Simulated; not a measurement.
Breaking the Si1–Br3 bond in BrHSi (SMILES [SiH]Br) (multiplicity 1 held, fragments rigid). Energies count from the point at 2.267 Å.
Geometry at that point (charge 0, multiplicity 1):
```xyz
3

Si    -0.89670    -0.76105     1.06218
H     -1.89252    -1.22929     0.00777
Br     0.41275     0.33954    -0.42510
```

Restricted levels (R-, RO-) in cc, def2 and unpolarised 6-31G sets keep to the state of the molecule at rest. Active spaces are followed from a long bond inwards. Levels need not reach the same state.

Correlated levels freeze the cores. Filled d and f shells under p-block atoms count as core.

Run with an electronic-structure code (Gaussian orbitals). Values without a source in brackets are computed.

R-PBE/def2-TZVPP gives 4.069 eV for the energy at R = 7.253 Å.

Task: Predict the shift from PBE, with its sign, for: R-r2SCAN/def2-TZVPP, R-B3LYP/def2-TZVPP, R-wB97X-V/def2-TZVPP, R-MP2/def2-TZVPP, R-CCSD(T)/def2-TZVPP, SC-NEVPT2 on CASSCF(6,4)/def2-TZVPP, FIC-MRCISD+Q on CASSCF(6,4)/def2-TZVPP.

Result: R-r2SCAN/def2-TZVPP 0.374; R-B3LYP/def2-TZVPP 0.322; R-wB97X-V/def2-TZVPP 1.775; R-MP2/def2-TZVPP 1.102; R-CCSD(T)/def2-TZVPP -6.920; SC-NEVPT2 on CASSCF(6,4)/def2-TZVPP -0.182; FIC-MRCISD+Q on CASSCF(6,4)/def2-TZVPP -0.329 eV. 4 of 7 lie above PBE; the widest gap is to R-CCSD(T)/def2-TZVPP. That value is a failure of restricted coupled cluster on the broken bond (T1 = 0.26), not the bond's true energy: its curve has turned over and lies below the bonded molecule at 7.253 Å.

Doubts at one or more of the structures used: a restricted determinant that unrestricted orbitals would lower (R-PBE/def2-TZVPP, R-r2SCAN/def2-TZVPP, R-B3LYP/def2-TZVPP, R-wB97X-V/def2-TZVPP, R-MP2/def2-TZVPP, R-CCSD(T)/def2-TZVPP); other coupled-cluster roots lie near (R-CCSD(T)/def2-TZVPP); T1 above 0.05 (R-CCSD(T)/def2-TZVPP); active orbitals that take no part (SC-NEVPT2 on CASSCF(6,4)/def2-TZVPP, FIC-MRCISD+Q on CASSCF(6,4)/def2-TZVPP).

The program is an electronic-structure code.
